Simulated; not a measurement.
Computed with an electronic-structure code on PBE0-D4/def2-TZVP structures; ΔE is electronic, products minus reactants. CCSD(T)/CBS adds triple-zeta CCSD(T) − MP2 to the extrapolated MP2 energy (def2 sets, frozen cores). DFT in def2-TZVPP. B3LYP here is the variant with VWN-RPA as its local correlation; programs differ in this. def2 core potentials past Kr. For Sn outer-core shells are correlated without core-valence functions, which leaves a few kJ/mol of doubt a bond. One conformer a species, not always the lowest.

Consider the cleavage of the Si–Sn bond: `[CH3][SnH]([AlH2])[SiH3]` + `OB(O[SiH3])O[SiH3]` → `[SiH3]OB(O[SiH3])O[SiH3]` + `[CH3][SnH2][AlH2]`.

```tsv
species	B3LYP-D4 energy (Eh)
`[CH3][SnH]([AlH2])[SiH3]`	-789.89996
`OB(O[SiH3])O[SiH3]`	-834.14957
`[SiH3]OB(O[SiH3])O[SiH3]`	-1124.91985
`[CH3][SnH2][AlH2]`	-499.15613
```

**Question.** Work out ΔE.

**Answer.** ΔE = (-1124.91985) + (-499.15613) − (-789.89996) − (-834.14957) = -0.02645 Eh = -69.4 kJ/mol. CCSD(T)/CBS gives -67.2 kJ/mol.

Largest T1 diagnostic among the species: 0.012.

In def2-TZVPP, CCSD(T) changes the Hartree–Fock value by +24.9 kJ/mol (the triples alone add +3.4 kJ/mol) and MP2 changes it by +25.7 kJ/mol. From PBE to PBE0 (25 % exact exchange), in def2-TZVPP and without D4, ΔE moves by −6.5 kJ/mol.

Wall-clock times of runs on species here: PBE0-D4/def2-TZVP vibrational analysis (3 runs), 2.1 to 3.9 min each. They ran on 2 to 4 threads of AMD EPYC 7R13 or Arm Neoverse V1 (where recorded), plus one NVIDIA H100 GPU for one of the runs. Some shared hosts and GPUs; development build.
